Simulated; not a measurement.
Species: Ir+. Configuration: [Xe] 4f14 5d7.25 6s0.75 (fractional occupations, a model configuration). Calculated with a radial shooting solver on a logarithmic mesh with Libxc functionals: Dirac Kohn-Sham, LDA (Slater exchange, Perdew-Wang correlation), spin-unpolarised, spherical densities, finite nucleus; open shells fill j = l - 1/2 first; Fermi nuclear charge, rms radius 5.4032 fm.

Radial electron density D(r) = 4 pi r^2 rho(r):

r (bohr)  D(r) (e/bohr)
0.003425          49.75
0.003988          58.67
0.004642          68.24
0.005404          78.10
0.006291          87.74
0.007324          96.51
0.008527          103.7
0.009847          108.4
0.01146           110.5
0.01335           109.8
0.01554           106.6
0.01809           102.2
0.02106           98.62
0.02451           98.17
0.02831           102.2
0.03296           111.5
0.03837           124.0
0.04466           135.8
0.052             142.0
0.06053           139.3
0.07047           128.9
0.08138           117.4
0.09474           111.2
0.1103            115.3
0.1284            125.9
0.1495            131.8
0.174             123.4
0.2026            101.8
0.234             80.64
0.2724            70.65
0.3171            75.14
0.3691            82.91
0.4297            81.16
0.5003            67.23
0.5824            48.46
0.6726            33.94
0.783             25.00
0.9116            20.50
1.061             17.20
1.235             13.57
1.438             9.833
1.674             6.641
1.934             4.389
2.251             2.740
2.621             1.629
3.051            0.8935
3.552            0.4352
4.135            0.1812
4.814           0.06217
5.559           0.01827
6.472          0.003870
7.534         0.0006032

D(r) has 4 maxima, at r = 0.0118, 0.0537, 0.149, 0.390 bohr, and minima at 0.0232, 0.0963, 0.277 bohr, inside which lie 2.03, 11.08, 29.97 electrons.

Cost: the calculation behind this took 0.22 s of wall time on one thread (processor not recorded).
